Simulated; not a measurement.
CsF, singlet, at a GFN2-xTB geometry (such geometries of metal compounds can be far from the true shape) (core potentials on Cs), atoms displaced at random by about 0.05 Å a coordinate.

Input for the program:
Input:
```yaml
crystal:
  periodic: [false, false, false]
  atoms:
    - {symbol: Cs, position_ang: [-0.02685389, -0.01512500, -0.34686570]}
    - {symbol: F, position_ang: [-0.09742623, 0.06458359, 1.98162748]}
basis:
  gaussian:
    orbitals: def2-SVP
hamiltonian:
  xc: pbe0
relax: {}
```

Question: What is the computed number of basis functions (PBE0/def2-SVP)?

Answer: 38

Question: Estimate the Mulliken (on the basis functions themselves) charges in atom order that PBE0/def2-SVP returns for this input.

Answer: Cs1 0.59, F2 -0.59

Question: What is the computed dipole moment (PBE0/def2-SVP)?

Answer: 7.68 D

Question: Estimate the total energy at the end of the optimisation that PBE0/def2-SVP returns for this input.

Answer: -119.8591 Eh
